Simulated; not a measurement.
Consider the substitution at a C–C bond: `CC(=O)CCC=C(C)C` + HCl → `CC(C)=CCl` + `CCC(C)=O`.

Gas-phase electronic energies from the program, PBE0-D4/def2-TZVP geometries. CCSD(T)/CBS is the MP2 limit (def2-TZVPP, def2-QZVPP) plus CCSD(T) − MP2 in def2-TZVPP, frozen cores. This one scheme is used for every species. Each species was taken in one conformer, which may not be the lowest.

| level | ΔE (kJ/mol) |
| --- | --- |
| HF/def2-TZVPP | 11.1 |
| SCS-MP2/def2-TZVPP | 18.3 |

What does CCSD(T)/CBS give? (Best estimate.)

The program gave: +18.7 kJ/mol. The listed levels differ from it by -7.6, -0.4 kJ/mol.

Largest T1 diagnostic among the species: 0.013.

In def2-TZVPP, CCSD(T) changes the Hartree–Fock value by +10.4 kJ/mol (the triples alone add −0.0 kJ/mol) and MP2 changes it by +10.2 kJ/mol. From PBE to PBE0 (25 % exact exchange), in def2-TZVPP and without D4, ΔE moves by +4.9 kJ/mol.

CCSD(T)/CBS has its own doubt, a few kJ/mol and more with outer-core shells, so smaller differences from it don't rank the levels.

Wall-clock times of runs on species here (2 to 13 atoms): CCSD(T)/def2-QZVPP single point, 0.95 s on 2 threads; PBE0-D4/def2-TZVP vibrational analysis (2 runs), 1.5 s to 2.9 min each on 2 to 4 threads. The processor was Intel Xeon at 2.8 GHz (where recorded). Some hosts were shared, and the program was a development build.
